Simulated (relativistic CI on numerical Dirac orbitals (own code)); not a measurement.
# Slater and spin-orbit integrals, Lr LXXXVI

These numbers are calculated, not measured: Dirac-Coulomb-Breit CI, orbitals from a KLI potential per configuration, model QED, unscaled Slater integrals (own radial code, finite nucleus).

Slater integrals F^k, G^k are unscaled and averaged over j, outside the closed core [Ne]; ζ comes from projecting the Hamiltonian with its Breit term on Σ l·s of the shell.

- 3s²3p⁵3d: ζ(3p) = 9.8516e+06, F^2(3p,3d) = 804130, G^1(3p,3d) = 846150, G^3(3p,3d) = 565390, ζ(3d) = 1.1603e+06 cm⁻¹; <r>(3p) = 0.1205, <r^2>(3p) = 0.01702, <r>(3d) = 0.1101, <r^2>(3d) = 0.01402 (bohr units).
- 3s3p⁶3d: G^2(3s,3d) = 703990, ζ(3d) = 1.1645e+06 cm⁻¹; <r>(3s) = 0.1173, <r^2>(3s) = 0.01589, <r>(3d) = 0.1102, <r^2>(3d) = 0.01402 (bohr units).
- 3s²3p⁵4s: ζ(3p) = 9.9062e+06, G^1(3p,4s) = 118560 cm⁻¹; <r>(3p) = 0.1202, <r^2>(3p) = 0.01693, <r>(4s) = 0.2237, <r^2>(4s) = 0.05672 (bohr units).

Averages of the first 10 configurations, taken without configuration mixing, which lowers the lowest level and can move excited configurations by several eV; other configurations of the list can lie among them:

```csv
Configuration,Parity,States,Average energy above the lowest level (eV)
3s²3p⁶,even,1,0.9
3s²3p⁵3d,odd,60,1221.2
3s3p⁶3d,even,20,2818.4
3s²3p⁵4s,odd,12,5535.9
3s²3p⁵4p,even,36,6158.7
3s²3p⁵4d,odd,60,6658.7
3s²3p⁵4f,even,84,6891.8
3s3p⁶4s,even,4,7140.3
3p⁶3d²,even,45,5654.0
3p⁵3d³,odd,720,6869.4
```

The calculation behind this needed 1.4 s (wall time) on one thread of Arm Neoverse V2. The host was shared, so the time is rough.
